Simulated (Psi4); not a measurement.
The Psi4 input:
```
memory 2 GB

molecule mol {
0 1
Br   -0.000000   -0.000000   -0.038935
H     0.000000    0.000000    1.362726
}

set {
  basis 6-31g*
  reference rks
}

energy('b3lyp')
print_variables()
```

**Question.** What number of basis functions does B3LYP/6-31G* (Psi4) give?

**Answer.** 37

**Question.** Predict the total energy from B3LYP/6-31G*.

**Answer.** -2574.346928 Ha

**Question.** Estimate the nuclear repulsion energy that B3LYP/6-31G* returns for this input.

**Answer.** 13.2138 Eh

**Question.** Predict the dipole moment from B3LYP/6-31G*.

**Answer.** 1.11 D
